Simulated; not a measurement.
# Two structures, one formula

Two relaxed structures of CH2BOSi (charge -1), closed shell (PBE0-D4/def2-TZVPD; forces vanish, vibrations not checked).

A:

```
6
angstrom
O -1.0621 -2.7222 0.3237
Si -1.2201 -1.6017 -0.9532
C -0.5830 -0.0963 -0.2876
B -0.1446 1.1356 0.0255
H -0.6706 -2.2501 1.0697
H 0.2436 2.2172 0.3096
```

B:

```
atom    x (Å)    y (Å)    z (Å)
  O1  -1.1143  -2.4076   0.0981
 Si2  -0.5878  -0.9544   0.0190
  C3   0.8315   0.0732   0.1057
  B4  -0.3827   0.9122  -0.1467
  H5   1.8928   0.2966   0.2269
  H6  -0.6396   2.0800  -0.3029
```

Program: an electronic-structure code. Basis: def2-TZVPPD. Cores are frozen in the correlated methods. B3LYP uses VWN-RPA correlation.

(1) Which structure is lower at CCSD(T), and by how much? (An estimate is asked for; the value comes from the calculation.)

No T1 diagnostic of these runs exceeds 0.019.

## Answers

(1) By the calculation: B, by 0.466 eV (electronic energy, against the other). By their contacts, A is CH₂BOSi ([BH][C][Si][OH]), total charge -1 and B is CH₂BOSi ([O][Si]1[BH][CH]1), total charge -1.

All methods give the same order:

| method | E(B) − E(A) (eV) |
| --- | --- |
| PBE-D4 | -0.587 |
| r2SCAN-D4 | -0.649 |
| PBE0-D4 | -0.621 |
| B3LYP-D4 | -0.386 |
| wB97M-V | -0.462 |
| HF | -0.279 |
| MP2 | -0.573 |
| CCSD | -0.456 |
| CCSD(T) | -0.466 |

Labels in which every atom is bracketed show which atoms are joined, not bond orders.

For scale, one of the runs: CCSD(T)/def2-TZVPPD, 196 basis functions, launched by `dft run in.yaml --threads 2 --pin off --events-out ev --progress --plain --max-ram 4352MiB`. Time: 62 s of wall clock on 2 CPU threads of an Arm Neoverse V1; the host was shared. Peak host memory: 2.2 GiB.
